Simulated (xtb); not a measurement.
xtb input (GFN2-xTB):

```bash
xtb mol.xyz --gfn 2 --ohess tight --chrg 1 --uhf 1
```
mol.xyz:
```
4

S     -0.91267321     0.42553359     0.51468181
S      0.87744767     0.48610770    -0.48126098
H     -1.49406446    -0.43989808    -0.28763169
H      1.54462458    -0.41900233     0.26512339
```

Output:

```
-----------------------------------------------------------
     |                   =====================                   |
     |                           x T B                           |
     |                   =====================                   |
     |                         S. Grimme                         |
     |          Mulliken Center for Theoretical Chemistry        |
     |                    University of Bonn                     |
      -----------------------------------------------------------

   xtb is free software: you can redistribute it and/or modify it under
   the terms of the GNU Lesser General Public License as published by
   the Free Software Foundation, either version 3 of the License, or
   (at your option) any later version.

   xtb is distributed in the hope that it will be useful,
   but WITHOUT ANY WARRANTY; without even the implied warranty of
   MERCHANTABILITY or FITNESS FOR A PARTICULAR PURPOSE.  See the
   GNU Lesser General Public License for more details.

   Cite this work as:
   * C. Bannwarth, E. Caldeweyher, S. Ehlert, A. Hansen, P. Pracht,
     J. Seibert, S. Spicher, S. Grimme, WIREs Comput. Mol. Sci., 2020, 11,
     e01493. DOI: 10.1002/wcms.1493

   for GFN2-xTB:
   * C. Bannwarth, S. Ehlert and S. Grimme., J. Chem. Theory Comput., 2019,
     15, 1652-1671. DOI: 10.1021/acs.jctc.8b01176
   for GFN1-xTB:
   * S. Grimme, C. Bannwarth, P. Shushkov, J. Chem. Theory Comput., 2017,
     13, 1989-2009. DOI: 10.1021/acs.jctc.7b00118
   for GFN0-xTB:
   * P. Pracht, E. Caldeweyher, S. Ehlert, S. Grimme, ChemRxiv, 2019, preprint.
     DOI: 10.26434/chemrxiv.8326202.v1
   for GFN-FF:
   * S. Spicher and S. Grimme, Angew. Chem. Int. Ed., 2020, 59, 15665-15673.
     DOI: 10.1002/anie.202004239

   for ALPB and GBSA implicit solvation:
   * S. Ehlert, M. Stahn, S. Spicher, S. Grimme, J. Chem. Theory Comput.,
     2021, 17, 4250-4261. DOI: 10.1021/acs.jctc.1c00471

   for ddCOSMO and CPCM-X implicit solvation:
   * M. Stahn, S. Ehlert, S. Grimme, J. Phys. Chem. A,
     2023, XX, XXXX-XXXX. DOI: 10.1021/acs.jpca.3c04382

   for DFT-D4:
   * E. Caldeweyher, C. Bannwarth and S. Grimme, J. Chem. Phys., 2017,
     147, 034112. DOI: 10.1063/1.4993215
   * E. Caldeweyher, S. Ehlert, A. Hansen, H. Neugebauer, S. Spicher,
     C. Bannwarth and S. Grimme, J. Chem. Phys., 2019, 150, 154122.
     DOI: 10.1063/1.5090222
   * E. Caldeweyher, J.-M. Mewes, S. Ehlert and S. Grimme, Phys. Chem. Chem. Phys.
     2020, 22, 8499-8512. DOI: 10.1039/D0CP00502A

   for sTDA-xTB:
   * S. Grimme and C. Bannwarth, J. Chem. Phys., 2016, 145, 054103.
     DOI: 10.1063/1.4959605

   in the mass-spec context:
   * V. Asgeirsson, C. Bauer and S. Grimme, Chem. Sci., 2017, 8, 4879.
[...]
   full:        0.007       0.025       0.005       0.067
molecular quadrupole (traceless):
                xx          xy          yy          xz          yz          zz
 q only:        5.579       0.031      -3.504       0.222      -0.040      -2.074
  q+dip:        6.149      -0.013      -3.394       1.815      -0.011      -2.756
   full:        6.580      -0.000      -3.743       1.496      -0.020      -2.837

           -------------------------------------------------
          |                Geometry Summary                 |
           -------------------------------------------------

      molecular mass/u    :       66.1454563
   center of mass at/Å    :        0.0038522       0.0133224       0.0026948
  moments of inertia/u·Å² :        0.3491950E+01   0.6760223E+02   0.7109418E+02
rotational constants/cm⁻¹ :        0.4827570E+01   0.2493650E+00   0.2371169E+00

 * 3 selected distances

     #   Z          #   Z                                           value/Å
     1  16 S        2  16 S                                       2.0103738 (max)
     1  16 S        3   1 H                                       1.3518121 (min)
     2  16 S        4   1 H                                       1.3518738

 * 2 distinct bonds (by element types)

   Z      Z             #   av. dist./Å        max./Å        min./Å
   1 H   16 S           2     1.3518430     1.3518738     1.3518121
  16 S   16 S           1     2.0103738     2.0103738     2.0103738

           -------------------------------------------------
          |               Frequency Printout                |
           -------------------------------------------------
 projected vibrational frequencies (cm⁻¹)
eigval :       -0.00    -0.00    -0.00     0.00     0.00     0.00
eigval :      443.99   559.54   686.53   906.48  2293.68  2301.95
 reduced masses (amu)
   1: 28.38   2: 30.84   3: 30.82   4: 31.81   5: 30.70   6:  3.18   7:  1.95   8: 31.45
   9:  1.95  10:  3.42  11:  1.96  12:  1.95
 IR intensities (km·mol⁻¹)
   1:  3.23   2: 12.74   3: 10.60   4:  3.32   5: 13.85   6:  0.47   7: 79.36   8:  0.00
   9: 28.83  10:  0.00  11:  0.05  12: 68.52
 Raman intensities (Ä⁴*amu⁻¹)
   1:  0.00   2:  0.00   3:  0.00   4:  0.00   5:  0.00   6:  0.00   7:  0.00   8:  0.00
   9:  0.00  10:  0.00  11:  0.00  12:  0.00
 output can be read by thermo (or use thermo option).
 writing <g98.out> molden fake output.
 recommended (thermochemical) frequency scaling factor: 1.0
           -------------------------------------------------
          |             Thermodynamic Functions             |
           -------------------------------------------------

c2h symmetry found (for desy threshold:  0.10E+00) used in thermo

          ...................................................
          :                      SETUP                      :
          :.................................................:
          :  # frequencies                           6      :
          :  # imaginary freq.                       0      :
          :  linear?                             false      :
          :  only rotor calc.                    false      :
          :  symmetry                              c2h      :
          :  rotational number                       2      :
Note: The following floating-point exceptions are signalling: IEEE_DENORMAL
normal termination of xtb
          :  scaling factor                  1.0000000      :
          :  rotor cutoff                   50.0000000 cm⁻¹ :
          :  imag. cutoff                  -20.0000000 cm⁻¹ :
          :.................................................:

    mode    ω/cm⁻¹     T·S(HO)/kcal·mol⁻¹    T·S(FR)/kcal·mol⁻¹   T·S(vib)
   ------------------------------------------------------------------------
   ------------------------------------------------------------------------

   temp. (K)  partition function   enthalpy   heat capacity  entropy
                                   cal/mol     cal/K/mol   cal/K/mol   J/K/mol
 298.15  VIB   1.28                  391.466      3.847      1.798
         ROT  0.495E+04              888.752      2.981     19.886
         INT  0.632E+04             1280.218      6.828     21.684
         TR   0.520E+27             1481.254      4.968     38.469
         TOT                        2761.4719    11.7961    60.1530   251.6801

       T/K    H(0)-H(T)+PV         H(T)/Eh          T*S/Eh         G(T)/Eh
   ------------------------------------------------------------------------
    298.15    0.440069E-02    0.207856E-01    0.285806E-01   -0.779500E-02
   ------------------------------------------------------------------------

         :::::::::::::::::::::::::::::::::::::::::::::::::::::
         ::                  THERMODYNAMIC                  ::
         :::::::::::::::::::::::::::::::::::::::::::::::::::::
         :: total free energy          -7.024710896336 Eh   ::
         ::.................................................::
         :: total energy               -7.016915892190 Eh   ::
         :: zero point energy           0.016384938882 Eh   ::
         :: G(RRHO) w/o ZPVE           -0.024179943028 Eh   ::
         :: G(RRHO) contrib.           -0.007795004146 Eh   ::
         :::::::::::::::::::::::::::::::::::::::::::::::::::::

optimized geometry written to: xtbopt.xyz

           -------------------------------------------------
          | TOTAL ENERGY               -7.016915892190 Eh   |
          | TOTAL ENTHALPY             -6.996130267709 Eh   |
          | TOTAL FREE ENERGY          -7.024710896336 Eh   |
          | GRADIENT NORM               0.000114904057 Eh/α |
          | HOMO-LUMO GAP               3.221152165151 eV   |
           -------------------------------------------------

------------------------------------------------------------------------
------------------------------------------------------------------------
 total:
 SCF:
 ANC optimizer:
 analytical hessian:
```
